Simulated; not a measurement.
The tin ion Sn2+, configuration [Kr] 4d10 5s2 (the NIST ground configuration).

Method: Dirac Kohn-Sham, exchange-only PBE, spin-unpolarised, spherical densities, point nucleus; computed with a radial shooting solver on a logarithmic mesh with Libxc functionals.

Energy parts (eV):
total: -168047.895
kinetic: 177024.768
electron-nucleus: -407236.435
Hartree: 66576.261
exchange: -4412.489

Orbitals (lengths in bohr, moments of r in powers of bohr):
| orbital | occ. | eigenvalue (eV) | <r^2> |
|---|---|---|---|
| 1s1/2 | 2 | -29012.91 | 0.001143 |
| 2s1/2 | 2 | -4392.364 | 0.01851 |
| 2p1/2 | 2 | -4103.946 | 0.01376 |
| 2p3/2 | 4 | -3873.267 | 0.01506 |
| 3s1/2 | 2 | -860.4836 | 0.1316 |
| 3p1/2 | 2 | -743.3568 | 0.1265 |
| 3p3/2 | 4 | -701.2404 | 0.1351 |
| 3d3/2 | 4 | -494.2540 | 0.1161 |
| 3d5/2 | 6 | -485.5590 | 0.1186 |
| 4s1/2 | 2 | -149.8918 | 0.7584 |
| 4p1/2 | 2 | -110.9566 | 0.8564 |
| 4p3/2 | 4 | -103.3725 | 0.9165 |
| 4d3/2 | 4 | -42.4943 | 1.398 |
| 4d5/2 | 6 | -41.4465 | 1.435 |
| 5s1/2 | 2 | -25.2314 | 5.665 |
| 5p1/2 | 0 | -17.6008 | 8.075 |
| 5p3/2 | 0 | -16.9313 | 8.613 |

The highest occupied level is 5s1/2 at -25.231 eV. Summed over all electrons, <r^2> = 34.79 bohr^2, which gives a Langevin (diamagnetic) susceptibility term of -27.6 x 10^-6 cm^3/mol.

Run on one thread of a shared host, so times are rough (Arm Neoverse N1): 0.18 s of CPU time, 0.18 s wall, 14 iterations on 2587 mesh points.
